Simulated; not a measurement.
Species: Pa III. Configuration: [Rn] 5f2 7s1 (not the ground configuration).

Calculated with a radial shooting solver on a logarithmic mesh with Libxc functionals: scalar-relativistic Kohn-Sham, PBE, spin-unpolarised, spherical densities, point nucleus.

Energy parts (hartree):
part                       energy
total                 -27205.2551
kinetic                31892.8690
electron-nucleus      -68734.4520
Hartree                10098.6035
exchange-correlation    -462.2756

Orbitals (lengths in bohr, moments of r in powers of bohr):
\begin{tabular}{lrrr}
orbital & occ. & eigenvalue (hartree) & <1/r> \\ \hline
1s & 2 & -4155.217 & 120.7 \\
2s & 2 & -774.0865 & 28.41 \\
2p & 6 & -645.1398 & 23.82 \\
3s & 2 & -195.0770 & 10.48 \\
3p & 6 & -159.1995 & 9.181 \\
3d & 10 & -127.6575 & 8.530 \\
4s & 2 & -49.72961 & 4.565 \\
4p & 6 & -38.01131 & 4.023 \\
4d & 10 & -26.07157 & 3.633 \\
4f & 14 & -13.35062 & 3.287 \\
5s & 2 & -11.35709 & 2.046 \\
5p & 6 & -7.76552 & 1.765 \\
5d & 10 & -3.95101 & 1.457 \\
5f & 2 & -0.60815 & 0.8788 \\
6s & 2 & -2.20815 & 0.8732 \\
6p & 6 & -1.34485 & 0.7005 \\
7s & 1 & -0.56567 & 0.3565 \\
\end{tabular}

The highest occupied level is 7s at -15.393 eV. The density falls to 0.001 e/bohr^3 at r = 4.45 bohr.

Timing: the calculation behind this needed 0.16 s of wall time on one thread (processor not recorded).
